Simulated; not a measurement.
The numbers below are computed, except where a source is named.
Bi II, 82 electrons, occupied as [Xe] 4f14 5d9.5 6s2 6p2 7p0.5 (fractional occupations, a model configuration).

Level of theory: Dirac Kohn-Sham, SOGGA, spin-unpolarised, spherical densities, finite nucleus; open shells fill j = l - 1/2 first; Fermi nuclear charge, rms radius 5.5211 fm (a radial shooting solver on a logarithmic mesh with Libxc functionals).

Energy parts (eV):
part                       energy
total                  -586887.84
kinetic                 685452.00
electron-nucleus      -1486433.99
Hartree                 224751.12
exchange-correlation    -10656.97

Orbitals (lengths in bohr, moments of r in powers of bohr; <r^-3> diverges for s and p1/2):
\begin{tabular}{lrrrrrr}
orbital & occ. & eigenvalue (eV) & <r^-3> & <r> & <r^4> & <r^2> \\ \hline
1s1/2 & 2 & -90432.85 & - & 0.01580 & 3.336e-07 & 0.0003466 \\
2s1/2 & 2 & -16245.80 & - & 0.06581 & 0.00004754 & 0.005192 \\
2p1/2 & 2 & -15618.36 & - & 0.05389 & 0.00002791 & 0.003644 \\
2p3/2 & 4 & -13300.21 & 24410 & 0.06294 & 0.00004567 & 0.004824 \\
3s1/2 & 2 & -3930.369 & - & 0.1711 & 0.001713 & 0.03363 \\
3p1/2 & 2 & -3644.848 & - & 0.1616 & 0.001479 & 0.03050 \\
3p3/2 & 4 & -3125.860 & 5791 & 0.1780 & 0.002123 & 0.03682 \\
3d3/2 & 4 & -2654.598 & 1018 & 0.1545 & 0.001386 & 0.02802 \\
3d5/2 & 6 & -2544.517 & 826.7 & 0.1595 & 0.001543 & 0.02973 \\
4s1/2 & 2 & -911.2904 & - & 0.3771 & 0.03722 & 0.1607 \\
4p1/2 & 2 & -786.8096 & - & 0.3778 & 0.03906 & 0.1626 \\
4p3/2 & 4 & -658.8196 & 1435 & 0.4126 & 0.05513 & 0.1935 \\
4d3/2 & 4 & -455.5134 & 229.9 & 0.4162 & 0.06290 & 0.2000 \\
4d5/2 & 6 & -431.6172 & 182.2 & 0.4272 & 0.06962 & 0.2106 \\
4f5/2 & 6 & -167.6794 & 40.66 & 0.4380 & 0.1012 & 0.2290 \\
4f7/2 & 8 & -162.1867 & 38.48 & 0.4441 & 0.1069 & 0.2354 \\
5s1/2 & 2 & -169.4526 & - & 0.8309 & 0.8567 & 0.7733 \\
5p1/2 & 2 & -126.1322 & - & 0.8837 & 1.139 & 0.8797 \\
5p3/2 & 4 & -101.2989 & 274.7 & 0.9725 & 1.681 & 1.066 \\
5d3/2 & 4 & -40.5533 & 30.34 & 1.197 & 4.516 & 1.652 \\
5d5/2 & 5.5 & -37.4778 & 23.45 & 1.238 & 5.211 & 1.770 \\
6s1/2 & 2 & -24.5051 & - & 2.078 & 35.13 & 4.853 \\
6p1/2 & 2 & -15.1645 & - & 2.470 & 74.75 & 6.917 \\
6p3/2 & 0 & -12.5578 & 28.09 & 2.766 & 118.4 & 8.681 \\
7p1/2 & 0.5 & -4.1098 & - & 6.813 & 3737 & 51.48 \\
7p3/2 & 0 & -3.7861 & 3.778 & 7.271 & 4793 & 58.57 \\
\end{tabular}

The highest occupied level is 7p1/2 at -4.110 eV. The configuration is held as typed, so some empty levels lie below it. The electron density at the nucleus is 2.965e+06 e/bohr^3.

The run behind this took 0.27 s of wall time on one thread (processor not recorded).
